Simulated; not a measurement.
Reactions of C2H7BrGe, SMILES `[CH3][GeH2][CH2]Br`.

Computed with an electronic-structure code on PBE0-D4/def2-TZVP structures; ΔE is electronic, products minus reactants. CCSD(T)/CBS adds triple-zeta CCSD(T) − MP2 to the extrapolated MP2 energy (def2 sets, frozen cores). This one scheme is used for every species. DFT in def2-TZVPP. For Br, Ge, Se outer-core shells are correlated without core-valence functions, which leaves a few kJ/mol of doubt a bond. Scalar relativity is left out up to krypton. One conformer a species, not always the lowest.

| reaction | r2SCAN-D4 (eV) | CCSD/CBS(def2) (eV) | ωB97M-V (eV) | PBE-D4 (eV) | CCSD(T)/CBS(def2) (eV) |
| --- | --- | --- | --- | --- | --- |
| `[CH3][GeH2][CH2]Br` + `C#CO` → `C#C[O][GeH2][CH3]` + `CBr` | -0.74 | -0.67 | -0.69 | -0.66 | -0.66 |
| `[CH3][GeH2][CH2]Br` + NH₃ → `[CH3][GeH2][CH2]N` + HBr | 0.37 | 0.38 | 0.36 | 0.35 | 0.40 |
| `[CH3][GeH2][CH2]Br` + `C=O` → `O=CCBr` + `[CH3][GeH3]` | -0.10 | 0.01 | -0.04 | -0.09 | 0.01 |
| `[CH3][GeH2][CH2]Br` + CH₃NH₂ → `C[NH][GeH2][CH3]` + `CBr` | -0.17 | -0.15 | -0.16 | -0.14 | -0.14 |
| `[CH3][GeH2][CH2]Br` + H₂S → `[CH3][GeH2][CH2]S` + HBr | -0.05 | -0.02 | -0.04 | -0.06 | -0.03 |
| `[CH3][GeH2][CH2]Br` + H₂ → `CBr` + `[CH3][GeH3]` | -0.36 | -0.37 | -0.37 | -0.35 | -0.31 |
| `[CH3][GeH2][CH2]Br` + `C[SeH]` → `[CH3][GeH2][Se]C` + `CBr` | -0.82 | -0.77 | -0.77 | -0.81 | -0.77 |
| `[CH3][GeH2][CH2]Br` + CH₃SH → `C[S][GeH2][CH3]` + `CBr` | -0.70 | -0.63 | -0.65 | -0.69 | -0.63 |

Largest T1 diagnostic: 0.015, for `C=O`.

Wall-clock times of runs on species here (2 to 13 atoms): PBE-D4/def2-TZVPP single point (19 runs), 0.1 to 5.5 s each; PBE0-D4/def2-TZVP vibrational analysis (15 runs), 0.15 s to 7.1 min each. They ran on 2 to 4 threads of various AMD EPYC, Arm Neoverse and Intel Xeon processors (where recorded). Some hosts were shared, and the program was a development build.
